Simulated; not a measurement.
All-electron atom: Rh3+ in [Kr] 4d6. All-electron calculation, scalar-relativistic Kohn-Sham, LDA (Slater exchange, Perdew-Zunger correlation), spin-polarised, spherical densities, finite nucleus; open shells are filled with parallel spins first (spin-orbit coupling, left out, can overturn this in heavy ions); Fermi nuclear charge, rms radius 4.4945 fm. Program: a radial shooting solver on a logarithmic mesh with Libxc functionals.

Local quantities along the radius. ELF = 1/(1 + alpha^2) is the electron localisation function; alpha = (tau - tau_W)/tau_unif compares the Pauli kinetic energy density with that of the uniform gas (summed over spins); 4 pi r^2 rho is in e/bohr; r v_xc is r times the local exchange-correlation potential of spin up (hartree bohr); -r V(r) is the screened charge that the Kohn-Sham potential of spin up presents (atomic units). tau is taken from the large components.

r (bohr),ELF,alpha,4 pi r^2 rho,r v_xc,-r V(r)
0.001663,1.000,0.02237,2.611,-0.06942,44.65
0.00189,0.999,0.02262,3.258,-0.07799,44.60
0.002165,0.999,0.02304,4.109,-0.08818,44.54
0.002481,0.999,0.02364,5.164,-0.09958,44.47
0.00282,0.999,0.02439,6.379,-0.1115,44.40
0.00323,0.999,0.02544,7.948,-0.1256,44.31
0.003672,0.999,0.02669,9.728,-0.1402,44.21
0.004207,0.999,0.02838,11.99,-0.1573,44.09
0.004781,0.999,0.03038,14.50,-0.1749,43.97
0.005477,0.999,0.03308,17.60,-0.1952,43.82
0.006275,0.999,0.03653,21.19,-0.2173,43.65
0.007132,0.998,0.04069,24.98,-0.2397,43.47
0.008171,0.998,0.04643,29.43,-0.2649,43.24
0.009287,0.997,0.05354,33.92,-0.2899,43.01
0.01064,0.996,0.06365,38.86,-0.3175,42.73
0.01219,0.994,0.07758,43.78,-0.3457,42.41
0.01385,0.991,0.09583,48.13,-0.3725,42.08
0.01587,0.985,0.1235,52.14,-0.4004,41.68
0.01804,0.975,0.1615,55.03,-0.4256,41.26
0.02067,0.953,0.2215,56.87,-0.4505,40.77
0.02368,0.911,0.3135,57.28,-0.4728,40.23
0.02691,0.835,0.4441,56.38,-0.4911,39.66
0.03083,0.704,0.6479,54.35,-0.5081,38.99
0.03505,0.549,0.9072,51.98,-0.5228,38.30
0.04015,0.403,1.218,49.81,-0.5399,37.51
0.04563,0.325,1.440,48.99,-0.5608,36.69
0.05228,0.317,1.469,50.17,-0.5920,35.74
0.0599,0.382,1.273,53.80,-0.6345,34.72
0.06808,0.497,1.007,59.02,-0.6834,33.68
0.07799,0.631,0.7650,65.22,-0.7399,32.50
0.08864,0.722,0.6206,69.94,-0.7911,31.31
0.1016,0.764,0.5563,71.88,-0.8364,29.97
0.1164,0.745,0.5851,69.54,-0.8672,28.55
0.1322,0.659,0.7195,63.79,-0.8814,27.17
0.1515,0.494,1.012,55.93,-0.8856,25.63
0.1722,0.347,1.371,49.67,-0.8914,24.13
0.1973,0.297,1.539,46.82,-0.9174,22.50
0.2242,0.369,1.307,48.40,-0.9697,20.95
0.2569,0.538,0.9263,52.80,-1.045,19.28
0.2943,0.692,0.6679,56.30,-1.118,17.62
0.3345,0.764,0.5565,55.48,-1.162,16.11
0.3832,0.768,0.5493,48.91,-1.168,14.58
0.4356,0.694,0.6642,38.82,-1.133,13.23
0.499,0.487,1.026,27.48,-1.063,11.88
0.5717,0.250,1.731,19.03,-0.9966,10.63
0.6498,0.189,2.071,15.18,-0.9816,9.547
0.7444,0.329,1.429,14.58,-1.033,8.491
0.8461,0.590,0.8329,15.26,-1.109,7.576
0.9694,0.747,0.5814,15.26,-1.175,6.687
1.111,0.773,0.5422,13.64,-1.202,5.909
1.262,0.731,0.6063,10.96,-1.184,5.300
1.446,0.631,0.7642,7.740,-1.125,4.786
1.644,0.492,1.016,5.056,-1.040,4.416
1.883,0.325,1.442,2.917,-0.9285,4.118
2.14,0.188,2.080,1.587,-0.8098,3.901
2.452,0.088,3.212,0.7482,-0.6767,3.714
2.809,0.034,5.305,0.3104,-0.5428,3.556
3.193,0.011,9.282,0.1176,-0.4221,3.426
3.658,0.003,19.00,0.03498,-0.3056,3.307
4.157,0.001,42.89,0.009121,-0.2121,3.212
4.763,0.000,121.1,0.001702,-0.1330,3.133

On this mesh the ELF has minima near r = 0.052, 0.20, 0.65 bohr, which separate the shells, and maxima near 0.10 (0.76), 0.38 (0.77), 1.1 (0.77).

Cost: the calculation behind this took 0.22 s (wall time) on one thread (processor not recorded).
